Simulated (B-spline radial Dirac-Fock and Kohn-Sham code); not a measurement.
**Electron momentum distribution of Cm⁷⁸⁺: Compton profiles**

System: curium as Cm⁷⁸⁺ in the configuration [Ne] 3s2 3p6.

These are calculated numbers from an atomic code on a B-spline grid; the model is the impulse approximation on relativistic Hartree-Fock (Dirac-Fock) wave functions, averaged over the configuration. pz is in atomic units of momentum; subshell profiles are per electron, for a selection of subshells; open shells are spread over both j values by their weights.

| pz | J total | J 2s1/2 | J 2p1/2 | J 3p3/2 |
| --- | --- | --- | --- | --- |
| 0 | 0.4338 | 0.0247 | 0.0118 | 0.0326 |
| 0.94 | 0.4326 | 0.0246 | 0.0118 | 0.0326 |
| 1.3 | 0.4315 | 0.0246 | 0.0118 | 0.0326 |
| 1.8 | 0.4293 | 0.0245 | 0.0118 | 0.0326 |
| 2.4 | 0.4257 | 0.0243 | 0.0118 | 0.0326 |
| 3.4 | 0.4175 | 0.0240 | 0.0118 | 0.0324 |
| 4.6 | 0.4040 | 0.0234 | 0.0118 | 0.0319 |
| 6.4 | 0.3768 | 0.0222 | 0.0118 | 0.0304 |
| 8.8 | 0.3303 | 0.0203 | 0.0117 | 0.0266 |
| 12 | 0.2616 | 0.0172 | 0.0116 | 0.0191 |
| 17 | 0.1727 | 0.0121 | 0.0110 | 0.00817 |
| 23 | 0.1143 | 0.00696 | 0.00981 | 0.00256 |
| 31 | 0.07705 | 0.00284 | 0.00768 | 0.00173 |
| 43 | 0.04378 | 0.000834 | 0.00460 | 0.00135 |

J(0) = 0.4338. The 3p3/2 subshell gives the largest part, 30 %.

Mean momentum ⟨p⟩ by subshell (a.u.): 1s1/2 121, 2s1/2 43.5, 2p1/2 56.0, 2p3/2 44.0, 3s1/2 23.0, 3p1/2 27.1, 3p3/2 23.6.
